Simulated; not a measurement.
System: CH₅OSi, charge 0, doublet. CH5OSi (SMILES [SiH2]CO, doublet).
B3LYP-D3(BJ)/def2-TZVP minimum from the program:
```
C
H 1 1.0973
H 1 1.0998 2 107.14
O 1 1.4284 2 111.80 3 -122.30
H 4 0.9630 1 108.92 2 62.10
Si 1 1.8989 2 109.40 3 117.00
H 6 1.4860 1 111.17 2 -176.38
H 6 1.4883 7 110.16 1 -120.37
```
Charge 0, spin multiplicity 2.

Total energies in cc-pV(D+d)Z, 19 correlated electrons, 7 frozen orbitals. Radicals and triplets start from unrestricted determinants; spin-orbit coupling is neglected. Cores are frozen in correlated methods. No relativity.

```json
[
 {"method": "HF", "program": "unnamed code", "energy (Eh)": "-404.52279", "minus CCSDT(Q) (mEh)": "468.28"},
 {"method": "MP2", "program": "unnamed code", "energy (Eh)": "-404.93779", "minus CCSDT(Q) (mEh)": "53.28"},
 {"method": "CCSD", "program": "unnamed code", "energy (Eh)": "-404.97807", "minus CCSDT(Q) (mEh)": "13.00"},
 {"method": "CCSD(T)", "program": "unnamed code", "energy (Eh)": "-404.98920", "minus CCSDT(Q) (mEh)": "1.88"},
 {"method": "CCSDT(Q)", "program": "unnamed code", "energy (Eh)": "-404.99108", "minus CCSDT(Q) (mEh)": "0.00"}
]
```

Rough core times of the program's runs on a shared machine: CCSD(T) under 20 s, CCSDT(Q) 50 min.
